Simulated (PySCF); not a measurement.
Compound: C₆H₆BrN.
Cartesian coordinates in Å at the PBE0-D3(BJ)/def2-SVP level; atoms count from 1:
```
atom  x, y, z in Å
N1     1.632   -1.420   -0.288
C2     0.281   -1.204   -0.294
C3    -0.630   -2.277   -0.226
C4    -2.001   -2.064   -0.187
C5    -2.522   -0.771   -0.216
C6    -1.645    0.308   -0.288
C7    -0.271    0.093   -0.327
Br8    0.894    1.583   -0.437
H9     2.224   -0.651   -0.575
H10    1.958   -2.342   -0.536
H11   -0.232   -3.295   -0.198
H12   -2.672   -2.925   -0.134
H13   -3.599   -0.599   -0.186
H14   -2.022    1.332   -0.317
```

Computed with PySCF at PBE0/pcSseg-1, non-relativistic, on one gas-phase PBE0-D3(BJ)/def2-SVP geometry that isn't relaxed in the solvent. The solvent is an IEF-PCM continuum (van der Waals radii × 1.2). Specific hydrogen bonds and non-electrostatic terms are outside this model. Spin–orbit coupling is left out although an atom past zinc is present.

```json
{"run": "gas", "E − E(gas) (kcal/mol)": "0.00", "HOMO (eV)": "-6.09", "HOMO–LUMO gap (eV)": "5.71", "dipole (D)": "1.90"}
{"run": "P", "E − E(gas) (kcal/mol)": "-4.94", "HOMO (eV)": "-6.09", "HOMO–LUMO gap (eV)": "5.66", "dipole (D)": "2.42"}
{"run": "Q", "E − E(gas) (kcal/mol)": "-5.15", "HOMO (eV)": "-6.09", "HOMO–LUMO gap (eV)": "5.66", "dipole (D)": "2.44"}
{"run": "R", "E − E(gas) (kcal/mol)": "-4.25", "HOMO (eV)": "-6.08", "HOMO–LUMO gap (eV)": "5.67", "dipole (D)": "2.34"}
```

Task: The runs were made in chloroform, dichloromethane and tetrahydrofuran. Which run belongs to which solvent?

Result: P = tetrahydrofuran, Q = dichloromethane, R = chloroform. The dielectric constants are 4.711 (chloroform), 7.426 (tetrahydrofuran), 8.93 (dichloromethane), and the energy falls further as ε rises. In this model the ground state sees the solvent through ε alone.

Task: How constant is the ratio of the lowering to (ε − 1)/(2ε + 1)?

Result: 
```csv
solvent,(ε − 1)/(2ε + 1),E − E(gas) (kcal/mol),ratio (kcal/mol),polarisation term (kcal/mol)
chloroform,0.356,-4.25,-11.9,-4.63
tetrahydrofuran,0.405,-4.94,-12.2,-5.46
dichloromethane,0.420,-5.15,-12.3,-5.72
```

The ratio changes by +2.7 % in size from chloroform to dichloromethane. The polarisation term is half the interaction of the solute with the induced surface charges.

Cost: 4 timed runs behind this (PBE0/pcSseg-1 NMR shielding; inputs of 14 atoms) took 23 to 75 s of wall time each, on one thread of AMD EPYC (where recorded). Some hosts were shared with other jobs, which can slow a run.
